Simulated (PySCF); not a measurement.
Orbital gap (eV) of eight silicon and germanium compounds: PBE beside B3LYP, computed with PySCF for isolated molecules in the bases named; differences from unrounded values. The eight are the first of their class met in an unordered collection, after screening for sound electronic states; none was chosen by its value. Each molecule has one DFT geometry for both levels.

| molecule | basis | B3LYP | PBE | difference |
|---|---|---|---|---|
| C2H8GeSe, SMILES [Se]([GeH3])CC | def2-TZVP | 5.81 | 4.31 | -1.50 |
| C3H7FOSi, SMILES C/C(=C\F)[SiH2]O | def2-TZVP | 6.88 | 5.17 | -1.71 |
| CH₅NO₂Si₂, SMILES N#CO[Si@H](O)[SiH3] | def2-TZVP | 7.18 | 5.40 | -1.78 |
| Si(All)(Cl)2(F) (C3H5Cl2FSi), SMILES C=CC[Si](Cl)(F)Cl | def2-TZVP | 6.84 | 5.17 | -1.67 |
| C2H6F2Si, SMILES C[Si@H](F)CF | def2-TZVP | 8.64 | 6.65 | -1.99 |
| C4H7ClSi, SMILES Cl[SiH2]C(=C=C)C | def2-TZVP | 6.68 | 5.01 | -1.66 |
| C₂H₈Si₂, SMILES [SiH3]/C=C/[SiH3] | def2-TZVP | 6.60 | 4.94 | -1.66 |
| C2H5F2NSi, SMILES F[SiH](/C=N/C)F | def2-TZVP | 5.84 | 3.75 | -2.09 |

PBE lies below B3LYP in 8 and above it in 0 of the eight; the mean signed difference is -1.76 and the largest -2.09 eV.
